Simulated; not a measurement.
Reactions of CH5F2NOSi, SMILES `CO[Si](N)(F)F`.

Computed with an electronic-structure code on PBE0-D4/def2-TZVP structures; ΔE is electronic, products minus reactants. CCSD(T)/CBS is the MP2 limit (def2-TZVPP, def2-QZVPP) plus CCSD(T) − MP2 in def2-TZVPP, frozen cores. This one scheme is used for every species. Each species was taken in one conformer, which may not be the lowest. Close contacts that the SMILES don't draw, and that count in the energies: O···B 1.66 Å in `BC(O)O`; O···B 1.65 Å in `BC(O)OC`.

```tsv
reaction	CCSD/CBS(def2) (kcal/mol)	HF/CBS(def2) (kcal/mol)
`CO[Si](N)(F)F` + H₂O → `CO[Si](O)(F)F` + NH₃	-9.8	-11.8
`CO[Si](N)(F)F` → `NC(F)(F)O[SiH3]`	118.1	116.3
`CO[Si](N)(F)F` + H–F → `CO[Si](F)(F)F` + NH₃	-18.6	-22.2
`CO[Si](N)(F)F` → `OC(F)(F)N[SiH3]`	127.3	127.3
`CO[Si](N)(F)F` + `N[SiH2]S[SiH](N)O` → `N[SiH2]S[Si](N)(F)F` + `CO[SiH](N)O`	3.5	2.0
`CO[Si](N)(F)F` + `BC(O)O` → `N[Si](O)(F)F` + `BC(O)OC`	-3.9	-2.8
```

Q: Give the CCSD(T)/CBS values in the same order. (An estimate is asked.)

A: The calculation gave: -9.7, 116.8, -18.3, 125.8, 4.0, -4.3 kcal/mol.

Largest T1 diagnostic: 0.013, for `BC(O)O`.

Wall times of runs on species here (2 to 12 atoms): CCSD(T)/def2-QZVPP single point (3 runs), 0.75 to 10 s each on 2 threads; PBE0-D4/def2-TZVP vibrational analysis (10 runs), 0.8 s to 2.9 min each on 2 to 4 threads. They ran on various AMD EPYC, Arm Neoverse and Intel Xeon processors (where recorded). Some hosts were shared, and the program was a development build.
